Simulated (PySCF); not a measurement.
PySCF input (M06-2X/def2-TZVPD):

```python
from pyscf import gto, scf, dft

mol = gto.M(
    atom='''
    Sb    0.07980027    0.06386829    0.02720555
    F    -1.36203063   -1.09010362   -0.46434421
    F    -0.74203676    1.85000802    0.17766240
    F     1.65186583   -1.12182472    0.13251701
    ''',
    basis='def2-tzvpd',
    ecp='def2-tzvp',
    charge=0,
    spin=2,
    verbose=4,
)

mf = dft.UKS(mol, xc='m062x').density_fit(auxbasis='def2-universal-jkfit')
mf.grids.level = 4
mf.conv_tol = 1e-9
mf.max_cycle = 100
mf.max_memory = 1500
mf.kernel()
if not mf.converged:
    mf = mf.newton()
    mf.kernel(mf.make_rdm1())
for _ in range(2):
    mo, _, stable, _ = mf.stability(return_status=True)
    if stable:
        break
    mf.kernel(mf.make_rdm1(mo, mf.mo_occ))
mf.analyze()
```

End of the output:

```
Extra cycle  E= -539.720017090448  delta_E= -2.71e-11  |g|= 4.93e-06  |ddm|= 1.18e-05
converged SCF energy = -539.720017090448  <S^2> = 2.0121395  2S+1 = 3.0080821
uhf_internal: lowest eigs of H = [0.23534172 0.29335252 0.29565462]
<class 'pyscf.df.df_jk.DFUKS'> wavefunction is stable in the internal stability analysis
**** SCF Summaries ****
Total Energy =                        -539.720017090447982
Nuclear Repulsion Energy =             207.551986462389948
One-electron Energy =                -1251.028524732500955
Two-electron Energy =                  503.756521179663025
Two-electron Coulomb Energy =          554.432673513976738
DFT Exchange-Correlation Energy =      -50.676152334313691
HOMO-LUMO gap [eV] =                     3.058182531917814
**** MO energy ****
                             alpha | beta                alpha | beta
MO #1   energy= -25.2630828319395  | -25.258680744239   occ= 1 | 1
MO #2   energy= -25.2610368456226  | -25.2515545593377  occ= 1 | 1
MO #3   energy= -25.2610192898404  | -25.2515378213674  occ= 1 | 1
MO #4   energy= -6.06616585811319  | -6.05949442087888  occ= 1 | 1
MO #5   energy= -4.26582460172116  | -4.26287315165118  occ= 1 | 1
MO #6   energy= -4.26389927182397  | -4.26159886043749  occ= 1 | 1
MO #7   energy= -4.26373228655305  | -4.25237172582422  occ= 1 | 1
MO #8   energy= -1.56323373479158  | -1.55742683309229  occ= 1 | 1
MO #9   energy= -1.55485882286486  | -1.54684052769255  occ= 1 | 1
MO #10  energy= -1.5511928137336   | -1.53864986363085  occ= 1 | 1
MO #11  energy= -1.54865554982594  | -1.53738304029627  occ= 1 | 1
MO #12  energy= -1.54650798589786  | -1.53639198483802  occ= 1 | 1
MO #13  energy= -1.33666221308324  | -1.31839038747911  occ= 1 | 1
MO #14  energy= -1.32907283956423  | -1.29958090810081  occ= 1 | 1
MO #15  energy= -1.31648368247341  | -1.29110381541058  occ= 1 | 1
MO #16  energy= -0.724270133016731 | -0.659503597584351 occ= 1 | 1
MO #17  energy= -0.611926673867582 | -0.559781014898031 occ= 1 | 1
MO #18  energy= -0.590482132143159 | -0.548315192201023 occ= 1 | 1
MO #19  energy= -0.563684725807966 | -0.539362095359476 occ= 1 | 1
MO #20  energy= -0.546023718647277 | -0.521106352082168 occ= 1 | 1
MO #21  energy= -0.542878450347123 | -0.520554225212184 occ= 1 | 1
MO #22  energy= -0.541086530668232 | -0.517310284420782 occ= 1 | 1
MO #23  energy= -0.534249173013297 | -0.516706551792623 occ= 1 | 1
MO #24  energy= -0.528602969043671 | -0.516157458041255 occ= 1 | 1
MO #25  energy= -0.415267610325039 | -0.190412393722287 occ= 1 | 0
MO #26  energy= -0.302798529793051 | -0.111865034106447 occ= 1 | 0
MO #27  energy= -0.0400361138473713 | -0.027757967005055 occ= 0 | 0
MO #28  energy= 0.0168165296388791 | 0.00221421870113441 occ= 0 | 0
MO #29  energy= 0.0206108362304395 | 0.0219761290337943 occ= 0 | 0
MO #30  energy= 0.0721518441367375 | 0.0484578756427248 occ= 0 | 0
MO #31  energy= 0.0892747234854867 | 0.0604935258081479 occ= 0 | 0
MO #32  energy= 0.0903588795373322 | 0.0778621096467755 occ= 0 | 0
MO #33  energy= 0.0965323009405996 | 0.0853179244721323 occ= 0 | 0
MO #34  energy= 0.101802209692188  | 0.0924107786341747 occ= 0 | 0
MO #35  energy= 0.106481295439314  | 0.100694638243569  occ= 0 | 0
MO #36  energy= 0.108360167501472  | 0.10999150301133   occ= 0 | 0
MO #37  energy= 0.10887388125568   | 0.116330336364688  occ= 0 | 0
MO #38  energy= 0.146792346635088  | 0.14420661342205   occ= 0 | 0
MO #39  energy= 0.165710921809306  | 0.158374234722145  occ= 0 | 0
MO #40  energy= 0.166025200951136  | 0.160417874584863  occ= 0 | 0
MO #41  energy= 0.180416639431086  | 0.163814223035772  occ= 0 | 0
MO #42  energy= 0.209304125916865  | 0.16959561538184   occ= 0 | 0
MO #43  energy= 0.211136772087547  | 0.18633405572691   occ= 0 | 0
MO #44  energy= 0.215002878003136  | 0.197005196314311  occ= 0 | 0
MO #45  energy= 0.231760513939947  | 0.216933440626911  occ= 0 | 0
MO #46  energy= 0.255237673989703  | 0.237959952689133  occ= 0 | 0
MO #47  energy= 0.286247154172632  | 0.288209645502523  occ= 0 | 0
MO #48  energy= 0.298818946890561  | 0.310915282513734  occ= 0 | 0
MO #49  energy= 0.323346315189947  | 0.313675589188166  occ= 0 | 0
MO #50  energy= 0.325409717998386  | 0.343585717610536  occ= 0 | 0
MO #51  energy= 0.350697866164808  | 0.346305879324556  occ= 0 | 0
MO #52  energy= 0.35140717805791   | 0.352923364215527  occ= 0 | 0
MO #53  energy= 0.398699374781483  | 0.409747800338067  occ= 0 | 0
MO #54  energy= 0.424632494246771  | 0.420697872130245  occ= 0 | 0
MO #55  energy= 0.447175288778892  | 0.445122163780843  occ= 0 | 0
MO #56  energy= 0.470233191205685  | 0.473159459560244  occ= 0 | 0
MO #57  energy= 0.477576962896028  | 0.475702138013934  occ= 0 | 0
MO #58  energy= 0.556032072666494  | 0.532344076531223  occ= 0 | 0
MO #59  energy= 0.558264596893233  | 0.549351827758067  occ= 0 | 0
MO #60  energy= 0.58064801341228   | 0.573998569614336  occ= 0 | 0
MO #61  energy= 0.594531952292146  | 0.587744342498253  occ= 0 | 0
MO #62  energy= 0.612521450272255  | 0.592700103794544  occ= 0 | 0
MO #63  energy= 0.618246502074486  | 0.611460557183277  occ= 0 | 0
MO #64  energy= 0.643448905748277  | 0.636520652534901  occ= 0 | 0
MO #65  energy= 0.656312933496573  | 0.639210102709916  occ= 0 | 0
MO #66  energy= 0.670884523425159  | 0.660187983261759  occ= 0 | 0
MO #67  energy= 0.68274716495478   | 0.67718154200876   occ= 0 | 0
MO #68  energy= 0.698892798064506  | 0.696262986653712  occ= 0 | 0
MO #69  energy= 0.707382264296703  | 0.706367168594491  occ= 0 | 0
MO #70  energy= 0.709293904579117  | 0.728000567376556  occ= 0 | 0
MO #71  energy= 0.748896447397272  | 0.755035338734799  occ= 0 | 0
MO #72  energy= 0.765533708290406  | 0.765225968891588  occ= 0 | 0
MO #73  energy= 0.784149707238643  | 0.789065385389119  occ= 0 | 0
MO #74  energy= 0.822967784350663  | 0.816711976645133  occ= 0 | 0
MO #75  energy= 0.831844198798056  | 0.828203738491468  occ= 0 | 0
MO #76  energy= 0.850058954800443  | 0.851721344796511  occ= 0 | 0
MO #77  energy= 0.853832622735153  | 0.852000945121955  occ= 0 | 0
MO #78  energy= 0.912946942233592  | 0.920982896567892  occ= 0 | 0
MO #79  energy= 1.02891330306495   | 1.02355364504176   occ= 0 | 0
MO #80  energy= 1.04123802808467   | 1.02800177250225   occ= 0 | 0
MO #81  energy= 1.04673249229894   | 1.04079304748723   occ= 0 | 0
MO #82  energy= 1.06693940577791   | 1.06853258300202   occ= 0 | 0
MO #83  energy= 1.08591738024015   | 1.07379030988957   occ= 0 | 0
MO #84  energy= 1.09442076920567   | 1.08443053737532   occ= 0 | 0
MO #85  energy= 1.09520399878691   | 1.08882256034498   occ= 0 | 0
MO #86  energy= 1.11217499067203   | 1.1126530789918    occ= 0 | 0
MO #87  energy= 1.13650267181559   | 1.13641616850827   occ= 0 | 0
MO #88  energy= 1.15017851472384   | 1.15289806397133   occ= 0 | 0
MO #89  energy= 1.20899895404144   | 1.21314526832253   occ= 0 | 0
MO #90  energy= 1.24105723632122   | 1.23114458308177   occ= 0 | 0
MO #91  energy= 1.28324436889876   | 1.26414066535793   occ= 0 | 0
MO #92  energy= 1.29474289824425   | 1.28859394092226   occ= 0 | 0
MO #93  energy= 1.30158891857305   | 1.29434144713925   occ= 0 | 0
MO #94  energy= 1.30749208035124   | 1.31462362610132   occ= 0 | 0
MO #95  energy= 1.47647375730537   | 1.47243925298394   occ= 0 | 0
MO #96  energy= 1.53980604647434   | 1.53680926816714   occ= 0 | 0
MO #97  energy= 1.59268547145259   | 1.59177544622561   occ= 0 | 0
MO #98  energy= 2.2472077431451    | 2.25153344141375   occ= 0 | 0
MO #99  energy= 2.24948423317013   | 2.25331864477249   occ= 0 | 0
MO #100 energy= 2.25528340175071   | 2.26019661240976   occ= 0 | 0
MO #101 energy= 2.26292401354961   | 2.27182789628446   occ= 0 | 0
MO #102 energy= 2.30247617353151   | 2.30535305139552   occ= 0 | 0
MO #103 energy= 2.30330767257491   | 2.30776378780453   occ= 0 | 0
MO #104 energy= 2.31235738177303   | 2.31670107226918   occ= 0 | 0
```
